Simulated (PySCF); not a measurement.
Someone meant to run CASSCF(6,8)/STO-3G (PySCF) on H2GeIN, singlet, at a GFN2-xTB geometry (all electrons, no relativity).

Input for PySCF:
```python
from pyscf import gto, scf, mcscf
import numpy

mol = gto.Mole()
mol.atom = '''
    Ge   -0.84746526   -0.85586437    0.78835860
    I     0.59778339    0.91042012   -0.40128572
    N    -0.52527110   -2.21564917   -0.36191164
    H     0.04841666   -2.22660865   -1.19354290
    H    -0.93515053   -3.12845349   -0.23240750
'''
mol.basis = 'sto-3g'
mol.verbose = 4
mol.build()

mf = scf.RHF(mol)
mf.kernel()
mc = mcscf.CASSCF(mf, 8, 6)
mc.fix_spin_(ss=0.0)
mc.max_cycle_macro = 1
mc.kernel()
occ = numpy.linalg.eigvalsh(mc.fcisolver.make_rdm1(mc.ci, mc.ncas, mc.nelecas))[::-1]
ss = mc.fcisolver.spin_square(mc.ci, mc.ncas, mc.nelecas)[0]
print('natural occupations', occ.round(4), ' <S^2>', round(ss, 4))
```

What the program printed (banner, timings and long lists left out):

```
CAS (3e+3e, 8o), ncore = 44, nvir = 0
max_cycle_macro = 1
max_cycle_micro = 4
conv_tol = 1e-07
conv_tol_grad = None
orbital rotation max_stepsize = 0.02
orbital rotation threshold for CI restart = 0.01
augmented hessian ah_max_cycle = 30
augmented hessian ah_conv_tol = 1e-12
augmented hessian ah_linear dependence = 1e-14
augmented hessian ah_level shift = 1e-08
augmented hessian ah_start_tol = 2.5
augmented hessian ah_start_cycle = 3
augmented hessian ah_grad_trust_region = 3
kf_trust_region = 3
kf_interval = 4
ci_response_space = 4
ci_grad_trust_region = 3
with_dep4 0
natorb = False
canonicalization = True
sorting_mo_energy = False
ao2mo_level = 2
internal_rotation = False
******** <class 'pyscf.fci.addons.SpinPenaltyFCISolver'> ********
max. cycles = 50
conv_tol = 1e-08
davidson only = True
linear dependence = 1e-12
level shift = 0.001
max iter space = 12
nroots = 1
pspace_size = 400
spin = None
CASCI E = -8957.40897359200  S^2 = 0.0000000
Set conv_tol_grad to 0.000316228
macro iter   1 ( 17 JK    4 micro), CASSCF E = -8957.41164083359  dE = -2.66724160e-03  S^2 = 0.0000000
               |grad[o]|=0.0153  |grad[c]|=0.0296  |ddm|=0.0169  |maxRot[o]|=0.134
1-step CASSCF not converged,   1 macro ( 17 JK   4 micro) steps
CASSCF canonicalization
Density matrix diagonal elements [1.98819302e+00 1.99298165e+00 1.97023588e+00 2.15466432e-02
 2.41811083e-02 2.41346230e-03 1.78289125e-04 2.69945381e-04]
CASSCF energy = -8957.41164083359
CASCI E = -8957.41164083359  E(CI) = -5.93747702197834  S^2 = 0.0000000
natural occupations [1.9972 1.9944 1.9616 0.0243 0.0201 0.0024 0.     0.    ]  <S^2> 0.0
```

Task: What went wrong, and how is it mended?

Result: max_cycle_macro is too small. The run doesn't converge: `1-step CASSCF not converged,   1 macro ( 17 JK   4 micro) steps`. Mend: leave the default.
```diff
 mc.fix_spin_(ss=0.0)
-mc.max_cycle_macro = 1
 mc.kernel()
```
The mended run converges to -8957.44717 Eh.
